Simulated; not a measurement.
Species: Es2+. Configuration: [Rn] 5f11. Method: scalar-relativistic Kohn-Sham, PBE, spin-polarised, spherical densities, point nucleus; open shells are filled with parallel spins first (spin-orbit coupling, left out, can overturn this in heavy ions); computed with a radial shooting solver on a logarithmic mesh with Libxc functionals.

Unscreened Slater integrals over Kohn-Sham orbitals (eV). They are taken over the spin-up orbitals.

\begin{tabular}{lr}
integral & value \\ \hline
F0(5f,5f) & 21.968 \\
F2(5f,5f) & 10.765 \\
F4(5f,5f) & 6.9891 \\
F6(5f,5f) & 5.1186 \\
F0(5f,6p) & 17.219 \\
F2(5f,6p) & 7.4784 \\
G2(5f,6p) & 4.8967 \\
G4(5f,6p) & 3.5934 \\
F0(5f,6s) & 20.189 \\
G3(5f,6s) & 6.2616 \\
F0(6p,6p) & 15.190 \\
F2(6p,6p) & 8.2848 \\
F0(6p,6s) & 16.766 \\
G1(6p,6s) & 10.155 \\
F0(6s,6s) & 19.222 \\
\end{tabular}

Derived for the open shells (J is the average intra-shell exchange parameter used in DFT+U). 5f: F4/F2 = 0.649, F6/F2 = 0.475, J = (286 F2 + 195 F4 + 250 F6)/6435 = 0.8891 eV.

The calculation behind this needed 0.4 s on one thread (processor not recorded).
